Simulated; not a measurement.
**Worked example: SiH2Br2 + CHF3 → SiH3Br + CBrF3**

Species: SiH2Br2 (dibromosilane) `Br[SiH2]Br`, singlet; CHF3 (trifluoromethane) `FC(F)F`, singlet; SiH3Br `[SiH3]Br`, singlet; CBrF3 (bromofluoroform) `FC(F)(F)Br`, singlet. The partners trade Br for H: Si–Br and C–H bonds give way to Si–H and C–Br.

Shapes, held fixed at every level: PBE0-D4/def2-TZVP. Programs: an electronic-structure code. The zero-point and thermal change to 298 K, harmonic and unscaled (PBE0-D4/def2-TZVP), is -11.9 kJ/mol.

At CCSD(T)/def2-TZVPP; 1 Eh = 2625.50 kJ/mol:

| species | energy (Eh) |
| --- | --- |
| SiH2Br2 | -5435.757435 |
| CHF3 | -337.866770 |
| SiH3Br | -2863.596019 |
| CBrF3 | -2909.963939 |

Task: Work out ΔH(298 K) of the reaction at this level.

Result: 
1. Products less reactants: (-2863.596019) + (-2909.963939) − [(-5435.757435) + (-337.866770)] = 0.064247 Eh = +168.7 kJ/mol.
2. With the thermal change: +168.7 + (-11.9) = +156.8 kJ/mol.

Other levels give +150.8 (CCSD(T)/def2-SVP) to +174.0 kJ/mol (HF/def2-SVP). No measured value is set beside it here. Relativity is left out for Br unless named. Correlated rows may include outer-core shells of Br, which these sets cover unevenly.

Run times: 20 timed runs behind this (inputs of 5 atoms) took 0.5 to 32 s of wall time each (median 3.1 s), on 4 threads of Arm Neoverse V1 or Arm Neoverse V2. The hosts were shared, and the program was a development build.
